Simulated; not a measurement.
Values are calculated unless marked as measured or tabulated.
Spin polarisation of the 6d1 shell in Ac. Start: [Rn] 6d(up 0.5, down 0.5) 7s2; electrons of 6d are moved from spin down to spin up, other shells keep equal spins. Code: a radial shooting solver on a logarithmic mesh with Libxc functionals. Model: scalar-relativistic Kohn-Sham, SCAN, spin-polarised, spherical densities, finite nucleus; meta-GGA in the generalised Kohn-Sham scheme; Fermi nuclear charge, rms radius of each element as measured or else 0.836 A^(1/3) + 0.57 fm.

| moment (Bohr magnetons) | E - E(0) (eV) | e(6d up) (eV) | e(6d down) (eV) | 7s down minus up (eV) | 6p down minus up (eV) |
|---|---|---|---|---|---|
| 0 | 0.000 | -2.195 | -2.195 | 0.000 | 0.000 |
| 0.25 | -0.022 | -2.318 | -2.010 | 0.078 | -0.010 |
| 0.5 | -0.073 | -2.395 | -1.869 | 0.250 | -0.002 |
| 0.75 | -0.149 | -2.464 | -1.754 | 0.446 | 0.013 |

At moment 0.75 the spin-polarisation energy is -0.149 eV and the 6d exchange splitting 0.710 eV, that is 0.947 eV per Bohr magneton; E = -I m^2/4 would give I = 1.062 eV.

Time and hardware: 5 timed runs behind this took 0.44 to 0.67 s of wall time each (median 0.48 s), on one thread (processor not recorded).
